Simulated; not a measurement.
Reactions of CH5B2N, SMILES `BB1CN1`.

Gas-phase electronic energies from the program, PBE0-D4/def2-TZVP geometries. CCSD(T)/CBS is the MP2 limit (def2-TZVPP, def2-QZVPP) plus CCSD(T) − MP2 in def2-TZVPP, frozen cores. This one scheme is used for every species, atoms too. Functionals use def2-TZVPP. B3LYP here is the variant with VWN-RPA as its local correlation; programs differ in this. Open shells (•) are unrestricted, without spin–orbit coupling. Spin–orbit coupling would lower the free atoms: a little for B, C. Bonds to As, Br, Ge are less sure, by a few kJ/mol each and by 10 to 20 or more in all where they break to atoms, as the def2 sets lack core-valence functions. Scalar relativity is left out up to krypton. Each species was taken in one conformer, which may not be the lowest.

| reaction | B3LYP-D4 (kJ/mol) | ωB97X-V (kJ/mol) |
| --- | --- | --- |
| `BB1CN1` + `[SiH3]Cl` → `Cl[SiH2]B1CN1` + BH₃ | 13 | 10 |
| `BB1CN1` → `BC=NB` | -74 | -49 |
| `BB1CN1` + `CNBN` → `BNBNC` + `B1CN1` | -118 | -117 |
| `BB1CN1` → 2 B• + C• + 5 H• + N• | 3359 | 3346 |
| `BB1CN1` + HBr → `BrB1CN1` + BH₃ | -56 | -59 |
| `BB1CN1` + H–F → `FB1CN1` + BH₃ | -104 | -105 |
| `BB1CN1` + `C1O[AsH][SiH2]1` → `BC1O[AsH][SiH2]1` + `B1CN1` | -20 | -20 |
| `BB1CN1` + `C[SiH](C)Br` → `BrB1CN1` + `B[SiH](C)C` | 73 | 71 |
| `BB1CN1` + `ClB(Cl)[SiH2][GeH3]` → `ClB(Cl)B1CN1` + `B[SiH2][GeH3]` | 7 | 6 |
| `BB1CN1` + `B[SiH2]Cl` → `Cl[SiH2]B1CN1` + `BB` | -15 | -16 |

Problem. Give the CCSD(T)/CBS values in the same order. (Best estimate.)

Solution. The calculation gave: 7, -60, -123, 3301, -64, -98, -24, 69, 5, -15 kJ/mol.

Largest T1 diagnostic: 0.017, for `BC=NB`.

Wall times of runs on species here (2 to 13 atoms): PBE0-D4/def2-TZVPP single point (21 runs), 0.15 to 4 s each on 2 to 4 threads, plus one NVIDIA H100 GPU for one of the runs; PBE0-D4/def2-TZVP vibrational analysis (17 runs), 1.2 s to 2.6 min each on 2 to 4 threads. They ran on various AMD EPYC, Arm Neoverse and Intel Xeon processors (where recorded). Some hosts and some GPUs were shared, and the program was a development build.
